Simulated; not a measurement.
Question: Name a neutral molecule of C and H with LUMO energy (B3LYP/def2-TZVPP) between -1.05 and -0.75 eV and size of the dipole moment (B3LYP/def2-TZVPP) between 0.30 and 0.60 D (PBE0-D4/def2-TZVP geometry).

Answer: `C1=CCCC=C1` (-0.90 eV, 0.47 D); `C=C/C=C\C` (-0.87 eV, 0.60 D); `CC1(C)C=CC=C1` (-0.78 eV, 0.42 D). Other molecules can fit too; these were computed, each in one conformer that needn't be the lowest.

B3LYP here is the variant with VWN-RPA as its local correlation; programs differ in this.

Wall-clock times of runs on species here: PBE0-D4/def2-TZVP vibrational analysis (2 runs), 2.2 to 4.7 min each. They ran on 4 threads of Arm Neoverse V1 or Arm Neoverse V2. Shared hosts; development build.
